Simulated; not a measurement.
All-electron atom: Tc V in [Kr] 4d3.

All-electron calculation, scalar-relativistic Kohn-Sham, PBE, spin-polarised, spherical densities, point nucleus; open shells are filled with parallel spins first (spin-orbit coupling, left out, can overturn this in heavy ions). Program: a radial shooting solver on a logarithmic mesh with Libxc functionals.

Energy parts (eV):
part                       energy
total                 -116525.232
kinetic                120328.120
electron-nucleus      -279002.633
Hartree                 45602.379
exchange-correlation    -3453.098

Orbitals (lengths in bohr, moments of r in powers of bohr; r(max) is where P^2 peaks; r(90%) holds 90 % of the orbital's charge):
orbital  occ.  eigenvalue (eV)   r(max)   <1/r>  r(90%)     <r^2>
1s up       1        -20916.21  0.02228   44.71  0.0614  0.001586
1s down     1        -20916.22  0.02228   44.71  0.0614  0.001586
2s up       1        -3025.316   0.1262   10.09   0.231   0.02638
2s down     1        -3024.826   0.1262   10.09   0.231   0.02638
2p up       3        -2712.535   0.1008   9.793   0.212   0.02076
2p down     3        -2712.169   0.1008   9.794   0.212   0.02076
3s up       1        -566.0403   0.3722   3.481   0.613    0.1975
3s down     1        -565.7914   0.3723   3.481   0.613    0.1974
3p up       3        -463.3996   0.3656   3.313   0.628    0.2015
3p down     3        -463.1155   0.3657   3.313   0.628    0.2014
3d up       5        -297.4301   0.3113   3.084   0.636    0.1908
3d down     5        -296.9805   0.3114   3.084   0.635    0.1906
4s up       1        -120.2238   0.9468   1.305    1.51     1.234
4s down     1        -117.7180   0.9428   1.313    1.51     1.224
4p up       3         -91.6704    1.016   1.175    1.68     1.487
4p down     3         -88.9801    1.011   1.182    1.67     1.479
4d up       3         -50.2885    1.207  0.9124    2.18     2.393
4d down     0         -47.4976    1.201  0.9109    2.21     2.427
5s up       0         -38.6628    2.258  0.5423    3.44     6.562
5s down     0         -36.8135    2.272  0.5360    3.46     6.655
5p up       0         -31.1865    2.563  0.4770    3.90     8.416

The highest occupied level is 4d up at -50.288 eV. The density falls to 0.001 e/bohr^3 at r = 3.02 bohr. Spin moment in Bohr magnetons: 3. Summed over all electrons, <r^2> = 22.22 bohr^2, which gives a Langevin (diamagnetic) susceptibility term of -17.6 x 10^-6 cm^3/mol.

Cost: the run behind this needed 0.27 s (wall time) on one thread of Arm Neoverse N1. The host was shared, so the time is rough.
